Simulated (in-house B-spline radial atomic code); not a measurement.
Response of Sg6+ as one setting changes: the share of exact exchange in a PBE hybrid. A dash marks a strongly mixed or unbound state. Computed with a B-spline radial code for spherical atoms: linear response of the closed shell [Rn] 5f14 with the functional's adiabatic kernel; scalar-relativistic (spin-free one-electron X2C), finite nucleus, no spin-orbit coupling, no double excitations, S, P, D and F terms only; shells from n = 4 respond. Only terms of natural parity with L up to 3 were computed.

Spin-orbit coupling is strong here, so these LS terms don't match observed levels.

```json
{"share of exact exchange in a PBE hybrid": "0", "lowest 1P (eV)": "5f → 6d 36.06", "lowest 3P, Tamm-Dancoff (eV)": "5f → 6d 33.46", "minus highest occupied level (eV)": "98.54", "α (bohr³)": "2.946"}
{"share of exact exchange in a PBE hybrid": "0.1", "lowest 1P (eV)": "5f → 6d 36.28", "lowest 3P, Tamm-Dancoff (eV)": "5f → 6d 33.64", "minus highest occupied level (eV)": "99.87", "α (bohr³)": "2.94"}
{"share of exact exchange in a PBE hybrid": "0.2", "lowest 1P (eV)": "5f → 6d 36.50", "lowest 3P, Tamm-Dancoff (eV)": "5f → 6d 33.83", "minus highest occupied level (eV)": "101.21", "α (bohr³)": "2.933"}
{"share of exact exchange in a PBE hybrid": "0.3", "lowest 1P (eV)": "5f → 6d 36.72", "lowest 3P, Tamm-Dancoff (eV)": "5f → 6d 34.02", "minus highest occupied level (eV)": "102.55", "α (bohr³)": "2.927"}
{"share of exact exchange in a PBE hybrid": "0.4", "lowest 1P (eV)": "5f → 6d 36.94", "lowest 3P, Tamm-Dancoff (eV)": "5f → 6d 34.20", "minus highest occupied level (eV)": "103.90", "α (bohr³)": "2.921"}
{"share of exact exchange in a PBE hybrid": "0.5", "lowest 1P (eV)": "?", "lowest 3P, Tamm-Dancoff (eV)": "?", "minus highest occupied level (eV)": "?", "α (bohr³)": "?"}
{"share of exact exchange in a PBE hybrid": "0.6", "lowest 1P (eV)": "5f → 6d 37.37", "lowest 3P, Tamm-Dancoff (eV)": "5f → 6d 34.56", "minus highest occupied level (eV)": "106.61", "α (bohr³)": "2.909"}
{"share of exact exchange in a PBE hybrid": "0.7", "lowest 1P (eV)": "5f → 6d 37.57", "lowest 3P, Tamm-Dancoff (eV)": "5f → 6d 34.74", "minus highest occupied level (eV)": "107.98", "α (bohr³)": "2.903"}
{"share of exact exchange in a PBE hybrid": "0.8", "lowest 1P (eV)": "5f → 6d 37.78", "lowest 3P, Tamm-Dancoff (eV)": "5f → 6d 34.91", "minus highest occupied level (eV)": "109.35", "α (bohr³)": "2.898"}
{"share of exact exchange in a PBE hybrid": "0.9", "lowest 1P (eV)": "?", "lowest 3P, Tamm-Dancoff (eV)": "?", "minus highest occupied level (eV)": "?", "α (bohr³)": "?"}
{"share of exact exchange in a PBE hybrid": "1", "lowest 1P (eV)": "5f → 6d 38.18", "lowest 3P, Tamm-Dancoff (eV)": "5f → 6d 35.26", "minus highest occupied level (eV)": "112.10", "α (bohr³)": "2.887"}
```

Q: What belongs in the row for 0.9?

A: lowest 1P (eV): 5f → 6d 37.98; lowest 3P, Tamm-Dancoff (eV): 5f → 6d 35.09; minus highest occupied level (eV): 110.72; α (bohr³): 2.892.

Q: What belongs in the row for 0.5?

A: lowest 1P (eV): 5f → 6d 37.15; lowest 3P, Tamm-Dancoff (eV): 5f → 6d 34.38; minus highest occupied level (eV): 105.26; α (bohr³): 2.915.

Time and hardware: 7 timed runs behind this took 11 to 14 s of wall time each (median 13 s), on one thread of Arm Neoverse N1. The hosts were shared with other jobs, which can slow a run.
